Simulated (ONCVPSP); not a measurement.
## Configuration tests for Pu (Z = 94) (ONCV)

ONCVPSP 4.0.1 input, shortened (lines: element, Z, core and valence counts, functional; n l f; lmax; l rc ep ncon nbas qcut; lloc lpopt rc5 dvloc0; l nproj debl; icmod fcfact rcfact), LDA (Perdew-Wang 92), fully relativistic:

```
  Pu 94.00   15    2  -001012      upf
    1    0    2.00
    2    0    2.00
    2    1    6.00
    3    0    2.00
    3    1    6.00
    3    2   10.00
    4    0    2.00
    4    1    6.00
    4    2   10.00
    4    3   14.00
    5    0    2.00
    5    1    6.00
    5    2   10.00
    6    0    2.00
    6    1    6.00
    5    3    6.00
    7    0    1.00
    3
    0    3.55    0.00    3    6    1.80
    1    3.65    0.22    3    8    1.90
    2    2.70    0.45    4    7    3.00
    3    1.20    0.00    4    8    8.40
    4    5    0.95    3.00
    0    2    1.40
    1    2    3.70
    2    3    2.20
    3    1    3.80
    3    4.00    1.80
```

Open shells are filled in proportion to 2j + 1.

In the p channel the program set the typed energies aside and used 0.050, 3.750 Ha (j = l + 1/2; the other j can differ). In the d channel the program set the typed energies aside and used 0.050, 2.250, 4.450 Ha (j = l + 1/2; the other j can differ).

Energies are relative to the spin-unpolarised reference configuration 5f6 7s1; without spin polarisation the order of configurations can differ from experiment. Not all tests gave a result: 1 of 4 tests not solved or not reliable.

```csv
valence configuration,charge,ΔE all-electron (eV),error AE − PS (meV)
5f6 7s2,0,-6.590,-136
5f6 7s0,+2,11.989,-242
5f5 7s0,+3,33.663,-980
```

Levels in the configuration 5f5 7s0:

| level | all-electron (eV) | pseudo (eV) |
| --- | --- | --- |
| 5f j=7/2 | -27.870 | -29.235 |
| 5f j=5/2 | -29.011 | -30.398 |

Note: ghosts flagged at negative energy: s at -445.7 eV, s at -70.8 eV, p3/2 at -261.8 eV, p1/2 at -280.0 eV, f5/2 at -514.0 eV (a further GHOST(-) flag falls on a real empty level of the atom); GHOST(+) flagged for p3/2 at 2.89 eV, s at 56.7 eV, d5/2 at 98.0 eV, d3/2 at 111.4 eV. A true bound ghost makes a file unfit for plane-wave use.

Run time: the ONCVPSP run behind this needed 16 s on one thread (processor not recorded).
